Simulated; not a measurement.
All-electron atom: Lr+ in [Rn] 5f14 7s2 (the NIST ground configuration). Calculated with a radial shooting solver on a logarithmic mesh with Libxc functionals: non-relativistic Kohn-Sham, OLYP, spin-polarised, spherical densities, point nucleus; relativity is left out, which matters for an element this heavy.

Unscreened Slater integrals over Kohn-Sham orbitals (cm^-1). They are taken over the spin-up orbitals.

integral,value
"F0(7s,7s)",51899
"F0(7s,5f)",66867
"G3(7s,5f)",2193.6
"F0(7s,6p)",64136
"G1(7s,6p)",4236.8
"F0(5f,5f)",217180
"F2(5f,5f)",108810
"F4(5f,5f)",71579
"F6(5f,5f)",52789
"F0(5f,6p)",146550
"F2(5f,6p)",55832
"G2(5f,6p)",27503
"G4(5f,6p)",21473
"F0(6p,6p)",123500
"F2(6p,6p)",67791

The run behind this took 0.31 s of wall time on one thread (processor not recorded).
